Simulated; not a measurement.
Start from `FCN[SiH3]` and change one atom or group to get `FC[NH][ZnH]`.

PBE0-D4/def2-TZVP geometries, multiplicity 1. Each molecule was computed in one conformer, which needn't be the lowest.

Scalar relativity is left out up to krypton.

| property | `FCN[SiH3]` |
| --- | --- |
| LUMO energy (PBE/def2-TZVPP) / eV | -0.51 |
| HOMO–LUMO gap (B3LYP/def2-TZVPP) / eV | 7.65 |
| size of the dipole moment (PBE/def2-TZVPP) / D | 1.63 |
| HOMO–LUMO gap (PBE/def2-TZVPP) / eV | 5.88 |
| size of the dipole moment (ωB97M-V/def2-TZVPP) / D | 1.68 |
| size of the dipole moment (B3LYP/def2-TZVPP) / D | 1.70 |

Problem. What does the change do to each property? (Best estimate.)

Solution. The calculation gave: 
| property | `FC[NH][ZnH]` | shift |
| --- | --- | --- |
| LUMO energy (PBE/def2-TZVPP) / eV | -1.36 | -0.85 |
| HOMO–LUMO gap (B3LYP/def2-TZVPP) / eV | 6.15 | -1.50 |
| size of the dipole moment (PBE/def2-TZVPP) / D | 1.74 | 0.11 |
| HOMO–LUMO gap (PBE/def2-TZVPP) / eV | 4.58 | -1.30 |
| size of the dipole moment (ωB97M-V/def2-TZVPP) / D | 1.80 | 0.12 |
| size of the dipole moment (B3LYP/def2-TZVPP) / D | 1.82 | 0.12 |

With PBE0 the HOMO rises by 0.51 eV and the LUMO falls by 0.94 eV, so the gap narrows by about 1.45 eV. PBE moves the HOMO by 0.46 eV and ωB97M-V by 0.48 eV. Dipoles are sizes alone; their direction can turn.

B3LYP here is the variant with VWN-RPA as its local correlation; programs differ in this.

Positive LUMOs are unbound, so they and the gaps depend on the basis.

Wall-clock times of runs on species here (8 to 10 atoms): PBE0-D4/def2-TZVPP single point (2 runs), 1.3 to 3.3 s each on 2 to 4 threads; wB97M-V/def2-TZVPP single point (2 runs), 4.2 to 14 s each on 2 to 4 threads; PBE0-D4/def2-TZVP relaxation (2 runs), 15 to 35 s each on 2 to 4 threads; PBE0-D4/def2-TZVP vibrational analysis, 2.4 min on 2 threads. They ran on Arm Neoverse V1 or Intel Xeon Platinum 8581C. The hosts were shared, and the program was a development build.
